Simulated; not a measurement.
Correlation energies from several functionals, in hartree. Species: No2+ [Rn] 5f14; Tl+ [Hg]; Mo+ [Kr] 4d5; S+ [Ne] 3s2 3p3. Calculated with a radial shooting solver on a logarithmic mesh with Libxc functionals: non-relativistic Kohn-Sham, exchange-only B88, spin-polarised, spherical densities, point nucleus. Every spin shell is full or empty, so the densities are truly spherical. Functionals are evaluated on that one density, not self-consistently.

[
 {"functional": "PW92", "No2+": "-10.911", "Tl+": "-8.3924", "Mo+": "-3.7953", "S+": "-1.1561"},
 {"functional": "Wigner", "No2+": "-5.4569", "Tl+": "-4.3369", "Mo+": "-2.0726", "S+": "-0.69791"},
 {"functional": "Chachiyo", "No2+": "-10.801", "Tl+": "-8.3011", "Mo+": "-3.7394", "S+": "-1.1328"},
 {"functional": "PBE", "No2+": "-6.5810", "Tl+": "-4.9416", "Mo+": "-2.0704", "S+": "-0.54019"},
 {"functional": "P86", "No2+": "-7.3572", "Tl+": "-5.5520", "Mo+": "-2.3467", "S+": "-0.61406"},
 {"functional": "PW91", "No2+": "-7.0371", "Tl+": "-5.3008", "Mo+": "-2.2437", "S+": "-0.59523"},
 {"functional": "OP (B88)", "No2+": "-5.5374", "Tl+": "-4.2856", "Mo+": "-1.9287", "S+": "-0.56284"},
 {"functional": "TPSS", "No2+": "-6.5772", "Tl+": "-4.9400", "Mo+": "-2.0692", "S+": "-0.54599"},
 {"functional": "revTPSS", "No2+": "-6.6220", "Tl+": "-4.9817", "Mo+": "-2.0959", "S+": "-0.56037"},
 {"functional": "SCAN", "No2+": "-6.6426", "Tl+": "-4.9780", "Mo+": "-2.0700", "S+": "-0.53917"},
 {"functional": "r2SCAN", "No2+": "-6.6467", "Tl+": "-4.9938", "Mo+": "-2.0849", "S+": "-0.54425"},
 {"functional": "B95", "No2+": "-8.2373", "Tl+": "-6.1347", "Mo+": "-2.4969", "S+": "-0.62903"}
]

Run times: 4 timed runs behind this took 0.19 to 0.49 s of wall time each, on one thread (processor not recorded).
